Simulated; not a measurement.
Values are calculated unless marked as measured or tabulated.
Initial-state core-level shifts of the californium ion Cf2+ when its valence configuration changes from [Rn] 5f10. Code: a radial shooting solver on a logarithmic mesh with Libxc functionals. Model: Dirac Kohn-Sham, PBE, spin-unpolarised, spherical densities, finite nucleus; open shells fill j = l - 1/2 first; Fermi nuclear charge, rms radius 5.84 fm (estimated from 0.836 A^(1/3) + 0.57 fm). Shifts are changes of the shell-averaged eigenvalues in eV (positive: less bound); the change of the density at the nucleus, which sets a Mossbauer isomer shift, is in e/bohr^3, on a base of 1.028e+07.

valence	2s	3p	5s	6s	density at nucleus
5f9.5 7p0.5	-3.787	-3.928	-3.908	-3.132	+97
5f9.5 7s0.5	-3.273	-3.417	-3.395	-2.609	+257
5f8 6d2	-10.264	-11.006	-10.793	-6.934	+311
5f7.5 7p2.5	-21.095	-21.961	-21.579	-16.483	+584
5f6.5 6d1 7p2.5	-27.123	-28.495	-27.791	-20.042	+789
5f7 6d2 7p1	-18.959	-20.136	-19.662	-13.380	+569
5f9 6d1	-4.946	-5.284	-5.219	-3.457	+145
5f8.5 6d1.5	-7.562	-8.095	-7.967	-5.196	+226
5f7.5 6d1 7p1.5	-17.593	-18.509	-18.162	-13.124	+514

Time and hardware: 10 timed runs behind this took 0.18 to 0.21 s of wall time each (median 0.2 s), on one thread (processor not recorded).
